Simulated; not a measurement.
Results of a calculation; reference values are marked as such.
All-electron atom: the fluorine ion F2+ in [He] 2s1 2p4 (not the ground configuration).

Level of theory: non-relativistic Kohn-Sham, PBEsol, spin-polarised, spherical densities, point nucleus; open shells are filled with parallel spins first (a radial shooting solver on a logarithmic mesh with Libxc functionals).

Energy parts (eV):
total: -2632.631
kinetic: 2627.116
electron-nucleus: -6042.980
Hartree: 1026.821
exchange-correlation: -243.588

Orbitals (lengths in bohr, moments of r in powers of bohr; r(90%) holds 90 % of the orbital's charge):
orbital  occ.  eigenvalue (eV)  r(90%)     <r>
1s up       1        -707.0586   0.317  0.1769
1s down     1        -704.1064   0.316  0.1765
2s up       1         -70.1245    1.43  0.9137
2s down     0         -62.5480    1.49  0.9425
2p up       3         -51.2692    1.48  0.8867
2p down     1         -43.7932    1.58  0.9329

The highest occupied level is 2p down at -43.793 eV. The configuration is held as typed, so some empty levels lie below it. Summed over all electrons, <r^2> = 5.134 bohr^2, which gives a Langevin (diamagnetic) susceptibility term of -4.07 x 10^-6 cm^3/mol.

Timing: the calculation behind this took 0.07 s of wall time on one thread (processor not recorded).
